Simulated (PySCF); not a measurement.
# Checking a proposed structure

A compound C5H11ClOSi2 gives the data below (simulated from a calculation) and was assigned the structure `CC/C([SiH3])=C(/[SiH3])C(=O)Cl`.

¹³C{¹H} NMR (computed): δ 181.0 (C), 181.0 (C), 166.2 (C), 34.5 (CH2), 16.5 (CH3).

¹H NMR (300 MHz, computed): δ 4.46 (s, 3H), 4.39 (s, 3H), 2.89 (q, 2H), 1.30 (t, 3H).

Method: GFN2-xTB geometry, PBE0/pcSseg-1 with gauge-including orbitals, in PySCF 2.14.0 with density-fitted response routines (rapidly exchanging positions averaged, relativity neglected, no solvent, one computed conformer).

Shifts are taken against calculated references (same method and geometry level): ¹H (σ = 31.72 ppm) and ¹³C (σ = 186.93 ppm) vs TMS.

Q: Compare with the shifts computed for the proposed structure, pairing carbons in order of shift.

A: Atom-mapped SMILES (the numbers label the heavy atoms): `[CH3:1][CH2:2]/[C:3]([SiH3:4])=[C:5](/[SiH3:6])[C:7](=[O:8])[Cl:9]` (H(Xn): hydrogen on atom n).

```tsv
atom	computed for proposal	given list	difference
C7	177.1	181.0	-3.9
C3	175.6	181.0	-5.4
C5	148.9	166.2	-17.3
C2	39.9	34.5	+5.4
C1	17.1	16.5	+0.6
```

The rms difference is 8.7 ppm and the largest -17.3 ppm at C5 (α carbon of a C=C–C=O unit). The proposal doesn't fit.

Q: Which isomer fits?

A: `CCC(C(=O)Cl)=C([SiH3])[SiH3]`.

Carbon types of the structure: 3 × C, 1 × CH2, 1 × CH3, leaving 6 H on heteroatoms. δC 181.0: β carbon of a C=C–C=O unit; conjugation with the carbonyl draws π density from the β position. δC 181.0: carbonyl carbon. δC 166.2: α carbon of a C=C–C=O unit. δH 2.89: hydrogen on an allylic sp3 CH2; allylic position.

Other isomers checked: C[SiH2]/C=C(/Cl)C(=O)C[SiH3] (rms 19.4 ppm).

The data come from this structure; uniqueness wasn't tested.

Carbons that carry Cl, above all several Cl atoms, come out too deshielded, partly because spin–orbit coupling is missing. Shifts are as computed. Against solution values, carbons near 30 ppm lie about +3 ppm off and those near 130 ppm about +5 ppm; carbons on Cl a further +6 ppm. Of 1211 compounds with measured shifts, 218 miss one by over three times the rms of a fit or turn the order of signals round; such compounds aren't used in these exercises. No couplings were computed; multiplicities are counted from neighbouring protons, with m where these are inequivalent, close in shift, in a saturated or five-membered ring or joined by F or P, and br s for small geminal =CH2 splittings.

Run times: 3 timed runs behind this (PBE0/pcSseg-1 NMR shielding; inputs of 20 atoms) took 51 to 88 s of wall time each, on one thread of Arm Neoverse N1 or Arm Neoverse V1. The hosts were shared, so the times are rough.
